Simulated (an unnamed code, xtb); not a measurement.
One start relaxed at several levels (xtb for GFN2-xTB, else the unnamed code in def2-TZVPD; the unnamed code runs restricted): [SiF5]−, start shape: square pyramidal.

```xyz
6

Si    -0.0143    -0.0303    -0.0319
F      0.4944     1.0480     1.1031
F     -0.2050     0.9301    -1.3551
F     -1.6490     0.0230     0.1539
F     -0.0350    -1.4389     0.8195
F      1.4089    -0.5318    -0.6895
```
Charge -1, spin multiplicity 1.

The start has about C4v symmetry, which a relaxation tends to keep; saddle points are then followed down their imaginary modes, and whether a run stops on one can hang on numerical noise. Bonds are judged by distance (1.2 times the sum of covalent radii, 1.32 for bridging hydrogen, 1.5 where pieces are held stiffly; atoms across a flat four-ring of two O, N, S or halogen bridges, and doubly bridged s-block atoms, are not joined).

| level | first stationary point | lowering from it (kcal/mol) | final structure | point group | F–Si bonds (Å) | lowest mode (cm⁻¹) | rough cost (core-s, shared machine) |
|---|---|---|---|---|---|---|---|
| GFN2-xTB | first-order saddle, 57i cm⁻¹ | 1.0 | same bonds, trigonal bipyramidal | D3h | 1.628 to 1.654 | 85 | - |
| PBE | first-order saddle, 96i cm⁻¹ | 2.9 | same bonds, trigonal bipyramidal | D3h | 1.649 to 1.691 | 133 | 200 |
| PBE0 | [?] | [?] | same bonds, trigonal bipyramidal | D3h | [?] | [?] | 400 |

Task: Estimate the withheld PBE0 entries.

Result: 
- PBE0, first stationary point: first-order saddle, 101i cm⁻¹
- PBE0, lowering from it (kcal/mol): 3.1
- PBE0, F–Si bonds (Å): 1.628 to 1.669
- PBE0, lowest mode (cm⁻¹): 141
